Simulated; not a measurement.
# Ligand exchange: SiH3F + InH2(SH) → SiH3(SH) + InH2F

Species: SiH3F `F[SiH3]`, singlet; InH2(SH), singlet; SiH3(SH) (sulfanylsilane), singlet; InH2F `[F][InH2]`, singlet. The partners trade F for SH: Si–F and In–SH bonds give way to Si–SH and In–F.

Shapes, held fixed at every level: PBE0-D4/def2-TZVP. Programs: an electronic-structure code. The zero-point and thermal change to 298 K, harmonic and unscaled (PBE0-D4/def2-TZVP), is -2.1 kJ/mol.

(1) Estimate ΔH(298 K) of this reaction.

Answers

(1) The highest level, CCSD(T)/def2-TZVPP, gives ΔH(298 K) = +100.5 kJ/mol; the levels span +89.6 to +102.6. The column of differences is taken from that level and isn't an error. No measured value is set beside it here. For atoms past krypton def2 sets carry core potentials with scalar relativity. Correlated rows may include outer-core shells of In, which these sets cover unevenly. Core time is wall time times threads, on shared x86 and Arm servers, and rough.

```
                level                   kind  ΔH(298 K) (kJ/mol)  less CCSD(T)/def2-TZVPP core time (sum over the molecules)
 r2SCAN-D4/def2-TZVPP               meta-GGA               +90.7                     -9.8                               16 s
  BHLYP-D4/def2-TZVPP          global hybrid              +102.6                     +2.1                               11 s
r2SCAN0-D4/def2-TZVPP          global hybrid               +97.0                     -3.5                               16 s
         MP2/def2-SVP    perturbation theory               +89.6                    -10.9                                  –
     CCSD(T)/def2-SVP  coupled cluster or CI               +90.3                    -10.2                              4.7 s
        CCSD/def2-SVP  coupled cluster or CI               +90.6                     -9.9                                  –
   CCSD(T)/def2-TZVPP  coupled cluster or CI              +100.5                      0.0                               48 s
```

Wall time of the runs with 4 to 6 atoms in the input: CCSD(T)/def2-SVP single point (4 runs), 0.25 to 0.95 s each; BHLYP-D4/def2-TZVPP single point (4 runs), 0.65 to 2 s each; r2SCAN0-D4/def2-TZVPP single point (4 runs), 1.2 to 3.2 s each; r2SCAN-D4/def2-TZVPP single point (4 runs), 1.4 to 2.9 s each; CCSD(T)/def2-TZVPP single point (4 runs), 1.4 to 9 s each; PBE0-D4/def2-TZVP vibrational analysis (4 runs), 7.5 to 28 s each. They ran on 2 threads (processor not recorded). The times give a sense of scale, and aren't a controlled comparison. The program was a development build.
